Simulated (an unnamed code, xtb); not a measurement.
One start, two levels: C3H9SiTe (intended: SMILES C[Si](C)(C)[Te]), bond C3-H11 stretched by 0.5 A.

```xyz
14

C     -1.7422    -0.1810     0.3838
Si     0.0566     0.4280     0.2320
C      0.4888     0.6211    -1.6126
C      1.2194    -0.8494     1.0313
Te     0.3564     2.6436     1.3524
H     -1.8889    -1.1290    -0.1249
H     -2.0216    -0.3199     1.4241
H     -2.4321     0.5385    -0.0490
H     -0.0228     1.4800    -2.0429
H      1.5581     0.7654    -1.7490
H      0.0547    -0.6641    -2.4395
H      1.1515    -1.8120     0.5329
H      2.2536    -0.5206     0.9840
H      0.9682    -1.0002     2.0778
```
Charge 0, spin multiplicity 2.

With GFN2-xTB (xtb 6.7.1) the first stationary point (minimum) lies 38.1 kcal/mol below the start; the intended bonds are there; point group C3v.

Question: What does PBE0/def2-TZVP with def2 ECPs, unrestricted as run in the unnamed code give from the same start?

Answer: The same connectivity: the first stationary point (minimum) lies 42.4 kcal/mol below the start; the intended bonds are there; point group Cs.
Bond lengths (Å): C1–Si2 1.873, C1–H6 1.095, C1–H7 1.092, C1–H8 1.092, Si2–C3 1.873, Si2–C4 1.876, Si2–Te5 2.516, C3–H9 1.092, C3–H10 1.092, C3–H11 1.095, C4–H12 1.095, C4–H13 1.092, C4–H14 1.092; angles (°): Si2–C1–H6 110.2, Si2–C1–H7 111.0, Si2–C1–H8 111.2, H6–C1–H7 108.4, H6–C1–H8 107.9, H7–C1–H8 107.9, C1–Si2–C3 110.1, C1–Si2–C4 110.6, C1–Si2–Te5 109.9, C3–Si2–C4 110.7, C3–Si2–Te5 109.9, C4–Si2–Te5 105.6, Si2–C3–H9 111.2, Si2–C3–H10 111.0 (the first ones only). Spin–orbit coupling is left out, which matters for heavy atoms.
GFN2-xTB: This xTB method has no spin polarisation; the multiplicity only sets the occupations.
PBE0: <S²> = 0.75. Bonds are judged by distance (1.2 times the sum of covalent radii, 1.32 for bridging hydrogen, 1.5 where pieces are held stiffly; atoms across a flat four-ring of two O, N, S or halogen bridges, and doubly bridged s-block atoms, are not joined).
